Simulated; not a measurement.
A structure relaxed at r2SCAN-D4/def2-SVP, charge 0, singlet:

Cartesian coordinates in Å:
```
C -6.426 -4.652 -0.095
C -5.732 -3.518 0.650
C -4.387 -3.129 0.040
C -3.694 -1.987 0.782
C -2.297 -1.636 0.265
C -2.269 -1.095 -1.165
C -0.872 -0.741 -1.680
C -0.188 0.411 -0.945
C 1.164 0.789 -1.543
C 1.854 1.941 -0.818
C 3.218 2.295 -1.405
C 3.881 3.523 -0.775
C 4.106 3.439 0.739
C 4.961 2.257 1.202
B 5.259 2.199 2.763
O 4.735 3.096 3.648
O 6.058 1.237 3.314
H -5.804 -5.562 -0.104
H -6.621 -4.378 -1.146
H -7.392 -4.912 0.366
H -5.581 -3.803 1.708
H -6.389 -2.628 0.672
H -3.721 -4.014 0.028
H -4.542 -2.856 -1.020
H -4.335 -1.086 0.742
H -3.621 -2.255 1.852
H -1.849 -0.892 0.948
H -1.648 -2.531 0.326
H -2.714 -1.840 -1.847
H -2.919 -0.201 -1.227
H -0.941 -0.483 -2.753
H -0.226 -1.639 -1.630
H -0.853 1.296 -0.955
H -0.047 0.152 0.121
H 1.828 -0.097 -1.534
H 1.034 1.052 -2.610
H 1.959 1.677 0.251
H 1.200 2.834 -0.842
H 3.889 1.420 -1.320
H 3.107 2.474 -2.490
H 4.855 3.696 -1.269
H 3.266 4.415 -0.994
H 3.125 3.404 1.250
H 4.582 4.383 1.066
H 5.924 2.255 0.653
H 4.477 1.303 0.917
H 4.182 3.754 3.212
H 6.405 0.631 2.650
```

(1) Give its formula, name or SMILES.

(2) Summarise the bond lengths by kind (pairs closer than 1.2 times the sum of covalent radii, bridged metal pairs left out).

Results:

(1) `CCCCCCCCCCCCCCB(O)O`.

(2) 13 × C–C 1.52 to 1.53 Å; 2 × B–O 1.36 to 1.37 Å; 1 × B–C 1.59 Å; 29 × C–H 1.10 to 1.11 Å; 2 × H–O 0.96 Å.

The r2SCAN-D4/def2-SVP relaxation behind this (48 atoms in its input) took 98 s of wall time on one NVIDIA H100 GPU, with 2 threads of AMD EPYC 7R13. Command: `dft run in.yaml --threads 2 --pin off --events-out ev --progress --plain --max-ram 32768MiB --backend cuda --devices 0, --max-vram 18GiB`. The host and GPU were shared with other jobs. The program was a development build.
